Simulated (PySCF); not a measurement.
Estimate the missing entries of this data sheet.

Species: C₉H₁₀O₂.
InChI=1S/C9H10O2/c1-2-11-9(10)8-6-4-3-5-7-8/h3-7H,2H2,1H3

Conformer (atom-mapped SMILES and torsion angles): `[CH3:1][CH2:2][O:3][C:4](=[O:5])[c:6]1[cH:7][cH:8][cH:9][cH:10][cH:11]1`: C1–C2–O3–C4 82°, C2–O3–C4–O5 2°, O3–C4–C6–C7 176°.

```csv
property,level,value
point group of the GFN2-xTB geometry,GFN2-xTB,C1
"rotational constants A, B, C of the GFN2-xTB geometry",GFN2-xTB,?
dipole moment,PBE0/pcSseg-1,1.89 D
HOMO energy,PBE0/pcSseg-1,?
LUMO energy,PBE0/pcSseg-1,?
13C chemical shifts (computed TMS as zero) by class,GIAO PBE0/pcSseg-1,?
1H chemical shifts (computed TMS as zero) by class,GIAO PBE0/pcSseg-1,"8.58 (2 H), 7.82 (1 H), 7.75 (2 H), 4.70 (2 H), 1.41 (3 H) ppm"
"isotropic shieldings of nuclei other than C and H, by class",GIAO PBE0/pcSseg-1,"-71 (1 O), 131 (1 O) ppm"
```

Electronic properties: PySCF, gas phase, density fitting. NMR classes are plain means over equivalent atoms (diastereotopic ones count apart unless rotation or inversion swaps them), as if these changed places fast; in this geometry the members of some classes differ.

Q: What are the 13C chemical shifts (computed TMS as zero) by class?

A: 172.3 (1 C), 138.8 (1 C), 136.8 (2 C), 135.3 (1 C), 133.5 (2 C), 63.2 (1 C), 16.7 (1 C) ppm.

Q: Give the LUMO energy.

A: -1.34 eV.

Q: What are the rotational constants A, B, C of the GFN2-xTB geometry?

A: 2.973, 0.617, 0.539 GHz.

Q: The HOMO energy?

A: -7.60 eV.

With B = h/(8π²I), that is 505.379 GHz u Å² over I, the principal moments of inertia are 170.0, 819.5 and 937.4 u Å² (most abundant isotopes). A dipole of 1.89 D is allowed in C1, and pure rotational transitions are dipole-allowed. The rotational constants make it an asymmetric top with κ = (2B − A − C)/(A − C) = -0.94, nearer the prolate limit (−1). In atomic units the dipole is 0.74 e·bohr (1 au = 2.5417 D).

For the NMR shielding job (PBE0/pcSseg-1), cost: about 50 s of CPU time on one thread; the machine was shared, so the figure is rough.

One conformer stands for the species.
